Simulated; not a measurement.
A set of 12 reactions (ligand exchange), with CCSD(T)/CBS values in kJ/mol:

```
                                                                       reaction      ΔE
         `[OH][Al]([Cl])[CH2][SiH3]` + NH₃ → `[NH2][Al]([Cl])[CH2][SiH3]` + H₂O    43.7
                      `C[SiH](C)[AlH][OH]` + HCl → `[OH][AlH][Cl]` + `C[SiH2]C`  -177.5
                     `C[SiH](C)[AlH][OH]` + NH₃ → `[NH2][AlH][OH]` + `C[SiH2]C`  -100.5
                           `N[CH](F)[InH2]` + `CCNC` → `CC[N](C)[InH2]` + `NCF`   -69.2
                  `C=C[SiH2]N[SiH2]O` + `N=CF` → `O[SiH2]/N=C/F` + `C=C[SiH2]N`    17.7
             `N[CH]([SiH3])[InH2]` + `N=C(O)O` → `N=C(O)[O][InH2]` + `NC[SiH3]`   -86.9
                   `[SiH3][PH][GaH][SiH3]` + H–F → `[F][GaH][SiH3]` + `[SiH3]P`   -26.3
`[SiH3][SiH]([SiH3])[SiH3]` + `NC[SeH]` → `NC[Se][SiH3]` + `[SiH3][SiH2][SiH3]`   -56.1
                  `C[BH][Sb]([F])[F]` + `CC(=O)O` → `CBOC(C)=O` + `[F][SbH][F]`  -115.4
            `[CH3][GeH]([F])[InH2]` + `NCN` → `NC[NH][InH2]` + `[CH3][GeH2][F]`    -9.2
                           `N[SiH2][SiH](O)O` + `SS` → `N[SiH2]SS` + `O[SiH2]O`   -89.1
            `[OH][Al]([Cl])[CH2][SiH3]` + H–F → `[OH][Al]([F])[Cl]` + `C[SiH3]`  -156.8
```

Computed with an electronic-structure code on PBE0-D4/def2-TZVP structures; ΔE is electronic, products minus reactants. CBS: MP2 limit from def2 TZ/QZ plus the TZ coupled-cluster correction, frozen cores. This one scheme is used for every species. DFT in def2-TZVPP. B3LYP here is the variant with VWN-RPA as its local correlation; programs differ in this. Elements past krypton have def2 core potentials. For Ga, Ge, In, Sb, Se outer-core shells are correlated without core-valence functions, which leaves a few kJ/mol of doubt a bond. Scalar relativity is left out up to krypton. Each species was taken in one conformer, which may not be the lowest. Close contacts that the SMILES don't draw, and that count in the energies: In···N 2.43 Å in `NC[NH][InH2]`.

(1) Give the mean, mean absolute and largest difference (level minus CCSD(T)/CBS, kJ/mol) for: PBE0-D4, B3LYP-D4, ωB97X-V, B2PLYP, PBE, r2SCAN, B3LYP, HF/def2-TZVPP, MP2/def2-TZVPP, SCS-MP2/def2-TZVPP, CCSD(T)/def2-TZVPP, MP2/def2-QZVPP, HF/CBS(def2), MP2/CBS(def2). (Best estimate.)

The largest T1 diagnostic in the set is 0.016, for `CC[N](C)[InH2]` (customary mark 0.02).

CCSD(T)/CBS is a level of theory with its own doubt, and the functionals carry their triple-zeta basis error, so these figures describe this set and don't rank the functionals.

Answers

(1) The calculation gave: 
```tsv
level	mean	mean absolute	largest
PBE0-D4	8.1	8.4	19.9
B3LYP-D4	1.7	5.7	20.2
ωB97X-V	0.4	5.4	-19.5
B2PLYP	-2.7	7.5	-20.5
PBE	8.6	11.7	23.4
r2SCAN	0.3	5.5	-13.6
B3LYP	-0.8	11.0	-28.6
HF/def2-TZVPP	-9.4	17.5	-37.8
MP2/def2-TZVPP	-2.7	4.1	-8.3
SCS-MP2/def2-TZVPP	-4.2	5.1	-12.5
CCSD(T)/def2-TZVPP	0.5	2.5	-6.1
MP2/def2-QZVPP	-3.4	4.7	-10.3
HF/CBS(def2)	-10.6	18.4	-40.9
MP2/CBS(def2)	-3.3	5.2	-11.4
```

Wall times of runs on species here (2 to 15 atoms): PBE0-D4/def2-TZVPP single point (43 runs), 0.15 to 7 s each on 2 to 8 threads, plus one NVIDIA H100 GPU for one of the runs; CCSD(T)/def2-QZVPP single point (11 runs), 0.75 s to 5.7 min each on 2 threads, plus one NVIDIA H100 GPU for 4 of the runs; MP2/def2-QZVPP single point (31 runs), 2.8 to 51 s each on 2 to 8 threads, plus one NVIDIA H100 GPU for 2 of the runs; PBE0-D4/def2-TZVP vibrational analysis (42 runs), 0.8 s to 5.3 min each on 2 to 8 threads, plus one NVIDIA H100 GPU for 2 of the runs. They ran on various AMD EPYC, Arm Neoverse and Intel Xeon processors (where recorded). Some hosts and some GPUs were shared, so the times are rough. The program was a development build.
